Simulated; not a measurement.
The numbers below are computed, except where a source is named.
All-electron atom: Fr XIII in [Xe] 4f14 5d7. Level of theory: Dirac Kohn-Sham, PBE, spin-unpolarised, spherical densities, finite nucleus; open shells fill j = l - 1/2 first; Fermi nuclear charge, rms radius 5.6951 fm (a radial shooting solver on a logarithmic mesh with Libxc functionals).

Spin-orbit splittings of the eigenvalues, e(l+1/2) - e(l-1/2), with zeta = 2 splitting/(2l+1) and mean radii in bohr:

| shell | occ. | splitting (eV) | zeta (eV) | <r> j=l-1/2 | <r> j=l+1/2 |
|---|---|---|---|---|---|
| 2p | 6 | 2909 | 1939 | 0.05011 | 0.05966 |
| 3p | 6 | 660.3 | 440.2 | 0.1506 | 0.1679 |
| 3d | 10 | 137.6 | 55.06 | 0.1453 | 0.1504 |
| 4p | 6 | 167.4 | 111.6 | 0.3492 | 0.3844 |
| 4d | 10 | 31.21 | 12.48 | 0.3842 | 0.3951 |
| 4f | 14 | 7.695 | 2.199 | 0.3922 | 0.3977 |
| 5p | 6 | 38.16 | 25.44 | 0.7713 | 0.8429 |
| 5d | 7 | 5.990 | 2.396 | 0.9389 | 0.9613 |

Time and hardware: the run behind this needed 0.15 s of wall time on one thread (processor not recorded).
